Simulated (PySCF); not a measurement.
C$_{5}$H$_{16}$N$_{3}$Si (SMILES C[N][SiH](N(C)C)N(C)C), doublet, at a GFN2-xTB geometry. Base run: DF-PBE/STO-3G (PySCF).

PySCF was given this input:
```python
from pyscf import gto, scf, dft

mol = gto.M(
    atom='''
C    -0.586035    2.841992   -0.308605
N    -0.773254    1.458849   -0.497583
Si   -0.316094    0.189777    0.488540
N    -0.996141   -1.213024   -0.256313
C    -2.276011   -1.136130   -0.892645
C    -0.691060   -2.515099    0.256364
N     1.427872   -0.041602    0.388682
C     2.034869   -0.608468   -0.777830
C     2.264301    0.892180    1.069590
H    -1.032806    3.221333    0.618657
H    -1.008049    3.379771   -1.162780
H     0.485536    3.084917   -0.265052
H    -0.503778    0.170481    1.953462
H    -3.095168   -1.310539   -0.182448
H    -2.348615   -1.886994   -1.685153
H    -2.387612   -0.142485   -1.315356
H    -1.433166   -2.844310    0.996423
H     0.287437   -2.502149    0.727776
H    -0.684989   -3.249502   -0.556656
H     2.860379   -1.268627   -0.488269
H     1.290589   -1.182515   -1.320896
H     2.440302    0.166107   -1.439588
H     1.775381    1.220260    1.983061
H     2.469480    1.778319    0.451423
H     3.224674    0.432659    1.321087
''',
    basis='sto-3g',
    charge=0,
    spin=1,
    verbose=3,
)

mf = dft.UKS(mol)
mf.xc = 'pbe'
mf = mf.density_fit(auxbasis='def2-universal-jkfit')
mf.kernel()
```

Each row names what was changed in the base input (with any setting that the change needs).

| change | basis functions | E (Eh) | HOMO (eV) | dipole (D) | core-seconds (rough) |
|---|---|---|---|---|---|
| base | 65 | -645.33259 | -1.33 | 1.16 | 50 |
| basis = 6-31G | 117 | -653.06726 | -4.31 | 1.50 | 80 |
| basis = pcseg-0 | 117 | -651.94895 | -4.42 | 1.38 | 70 |
| basis = def2-SV(P) | 162 | -652.84618 | -4.59 | 1.36 | 100 |
| basis = 6-31G* | 162 | -653.21301 | -4.44 | 1.38 | 100 |
| basis = 6-31+G* | 198 | -653.22983 | -4.74 | 1.46 | 100 |
| basis = def2-SVP | 210 | (withheld) | (withheld) | (withheld) | 100 |
| basis = pcseg-1 | 210 | -653.16844 | -4.69 | 1.45 | 200 |
| basis = pc-1 | 210 | (withheld) | (withheld) | (withheld) | 100 |

Task: Some entries are withheld; supply them.

Result: 
- basis = def2-SVP, E (Eh): -652.88233
- basis = def2-SVP, HOMO (eV): -4.58
- basis = def2-SVP, dipole (D): 1.37
- basis = pc-1, E (Eh): -653.18787
- basis = pc-1, HOMO (eV): -4.68
- basis = pc-1, dipole (D): 1.43

Totals compare only among sets that treat the same electrons; sets with core potentials leave the core out.

Open shells are given as the SCF converged; they aren't shown to be the lowest states, and a large step between rows can be another state.
